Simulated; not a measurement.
`BSBS` + `N=C([SiH3])O[SiH3]` → `[SiH3]OBS` + `BSC(=N)[SiH3]`  (redistribution)

Gas-phase electronic energies from the program, PBE0-D4/def2-TZVP geometries. CCSD(T)/CBS adds triple-zeta CCSD(T) − MP2 to the extrapolated MP2 energy (def2 sets, frozen cores). DFT in def2-TZVPP. Each species was taken in one conformer, which may not be the lowest.

Is it downhill or uphill in electronic energy at CCSD(T)/CBS, and by how much? (Best estimate.)

The calculation gave: Downhill: ΔE = -52.5 kJ/mol.

What do these levels give: ωB97M-V, MP2/def2-TZVPP, CCSD/def2-TZVPP, CCSD(T)/def2-TZVPP, HF/def2-QZVPP, HF/CBS(def2)? (Estimate.)

The calculation gave: ωB97M-V -47.6, MP2/def2-TZVPP -49.0, CCSD/def2-TZVPP -49.6, CCSD(T)/def2-TZVPP -49.9, HF/def2-QZVPP -48.9, HF/CBS(def2) -49.1 kJ/mol.

Largest T1 diagnostic among the species: 0.015.

The D4 term adds −3.5 kJ/mol with B3LYP and −1.9 kJ/mol with PBE0; it sums over pairs of atoms, weighted by their polarisabilities, and B3LYP, whose exchange is more repulsive, gets the larger term.

B3LYP here is the variant with VWN-RPA as its local correlation; programs differ in this.

Wall-clock times of runs on species here (8 to 12 atoms): PBE0-D4/def2-TZVPP single point (4 runs), 2.5 to 3.9 s each on 2 to 4 threads; PBE0-D4/def2-TZVP vibrational analysis (2 runs), 89 s to 2.2 min each on 2 threads. They ran on various Arm Neoverse and Intel Xeon processors (where recorded). Some hosts were shared with other jobs. The program was a development build.
